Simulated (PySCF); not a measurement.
**Core-level binding energies of BMe2(dmp)**

Species: BMe2(dmp), C7H18BN.
Cartesian coordinates in Å at the PBE0-D3(BJ)/def2-SVP level; atoms count from 1:
```xyz
27
C7H18BN angstrom
B      0.5770    0.5931    0.3872
C      0.2336    0.7873    1.9627
H     -0.8412    0.8586    2.2106
H      0.6718    1.7509    2.2744
H      0.6780    0.0234    2.6247
C      2.1609    0.3689    0.1521
H      2.4731    0.3098   -0.9045
H      2.5705   -0.5154    0.6746
H      2.6922    1.2380    0.5766
C     -0.1482    1.7261   -0.5560
C     -1.4738    1.1293   -1.0715
C     -1.6497   -0.2143   -0.3748
N     -0.2942   -0.7797   -0.1792
C     -0.3068   -1.9014    0.7616
C      0.2534   -1.2353   -1.4643
H     -0.3360    2.6394    0.0307
H      0.4820    2.0407   -1.4047
H     -1.4591    0.9851   -2.1643
H     -2.3522    1.7611   -0.8690
H     -2.0784   -0.0759    0.6271
H     -2.2866   -0.9321   -0.9209
H      0.7263   -2.2125    0.9665
H     -0.8681   -2.7536    0.3441
H     -0.7708   -1.5876    1.7029
H      0.3786   -0.3824   -2.1407
H     -0.4210   -1.9755   -1.9256
H      1.2361   -1.6916   -1.3000
```

Method: delta-SCF UKS SCAN, pcX-2 on the ionised atom, pcseg-1 elsewhere, spin-free X2C (PySCF 2.14.0). Vertical ΔSCF values, vacuum level as zero.

Task: What binding energy does each computed site have?

Result: 
```json
{"atom(s)": "N13", "bonded to": "3 C and B", "level": "N 1s", "binding energy (eV)": "406.27", "above the level's lowest (eV)": "0.00", "count": "1"}
{"atom(s)": "C14/C15", "bonded to": "N and 3 H", "level": "C 1s", "binding energy (eV)": "291.83", "above the level's lowest (eV)": "+3.03", "count": "2"}
{"atom(s)": "C12", "bonded to": "N, C and 2 H", "level": "C 1s", "binding energy (eV)": "291.45", "above the level's lowest (eV)": "+2.65", "count": "1"}
{"atom(s)": "C11", "bonded to": "2 C and 2 H", "level": "C 1s", "binding energy (eV)": "290.29", "above the level's lowest (eV)": "+1.49", "count": "1"}
{"atom(s)": "C10", "bonded to": "C, 2 H and B", "level": "C 1s", "binding energy (eV)": "288.85", "above the level's lowest (eV)": "+0.05", "count": "1"}
{"atom(s)": "C2/C6", "bonded to": "3 H and B", "level": "C 1s", "binding energy (eV)": "288.80", "above the level's lowest (eV)": "0.00", "count": "2"}
{"atom(s)": "B1", "bonded to": "N and 3 C", "level": "B 1s", "binding energy (eV)": "193.48", "above the level's lowest (eV)": "0.00", "count": "1"}
```

The listed C 1s values span 3.03 eV, from C2/C6 (bonded to 3 H and B) to C14/C15 (bonded to N and 3 H).

Task: Which effective nuclear charge Zeff reproduces each element's mean 1s value in the hydrogen-like formula E = 13.606 eV × Zeff²?

Result: B (Z = 5): mean 193.5 eV, Zeff = 3.77, Z − Zeff = 1.23; C (Z = 6): mean 290.3 eV, Zeff = 4.62, Z − Zeff = 1.38; N (Z = 7): mean 406.3 eV, Zeff = 5.46, Z − Zeff = 1.54. Means run over the listed sites, weighted by atom count.

Task: What is the longest wavelength that can ionise C 1s of C11 vertically?

Result: λ = hc/E = 12398.42 eV Å / 290.29 eV = 42.710 Å.

Topologically equivalent atoms share the value of their first member; where this conformer doesn't relate them by symmetry, their own values could differ. One conformer (not necessarily the lowest) at the PBE0-D3(BJ)/def2-SVP geometry, without solvent, vibrations or thermal averaging.

The PySCF run behind this (27 atoms in its input) took 3.3 min of wall time on one thread of Arm Neoverse V1, with a peak memory of 1.1 GiB. The host was shared with other jobs.
